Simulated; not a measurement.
Q: The mean radii <r> (bohr) of the occupied orbitals of an atom or ion are listed with their occupations. Method: Dirac Kohn-Sham, PBE, spin-unpolarised, spherical densities, finite nucleus; Fermi nuclear charge, rms radius of each element as measured or else 0.836 A^(1/3) + 0.57 fm; computed with a radial shooting solver on a logarithmic mesh with Libxc functionals.

| orbital | occ. | <r> |
|---|---|---|
| 1s1/2 | 2 | 0.01366 |
| 2s1/2 | 2 | 0.05656 |
| 2p1/2 | 2 | 0.04577 |
| 2p3/2 | 4 | 0.05599 |
| 3s1/2 | 2 | 0.1472 |
| 3p1/2 | 2 | 0.1382 |
| 3p3/2 | 4 | 0.1566 |
| 3d3/2 | 4 | 0.1351 |
| 3d5/2 | 6 | 0.1405 |
| 4s1/2 | 2 | 0.3201 |
| 4p1/2 | 2 | 0.3183 |
| 4p3/2 | 4 | 0.3548 |
| 4d3/2 | 4 | 0.3516 |
| 4d5/2 | 6 | 0.3626 |
| 4f5/2 | 6 | 0.3520 |
| 4f7/2 | 8 | 0.3574 |
| 5s1/2 | 2 | 0.6678 |
| 5p1/2 | 2 | 0.6945 |
| 5p3/2 | 4 | 0.7729 |
| 5d3/2 | 4 | 0.8650 |
| 5d5/2 | 6 | 0.8926 |
| 6s1/2 | 2 | 1.447 |
| 6p1/2 | 2 | 1.593 |
| 6p3/2 | 4 | 1.786 |
| 5f5/2 | 2 | 1.318 |

Name the element and its charge. Open shells, if any, fill j = l - 1/2 first.

A: Z = 92, uranium, charge +4: U4+ in [Rn] 5f2. The 1s radius gives Z: for a bare nucleus <r> = (2 gamma + 1)/(2Z) with gamma = sqrt(1 - (Z/c)^2), 0.01349 bohr for Z = 92, and screening makes it slightly larger (0.01366 here). The occupations add up to 88, and the charge is Z minus that.

Cost: the calculation behind this took 0.25 s on one thread (processor not recorded).
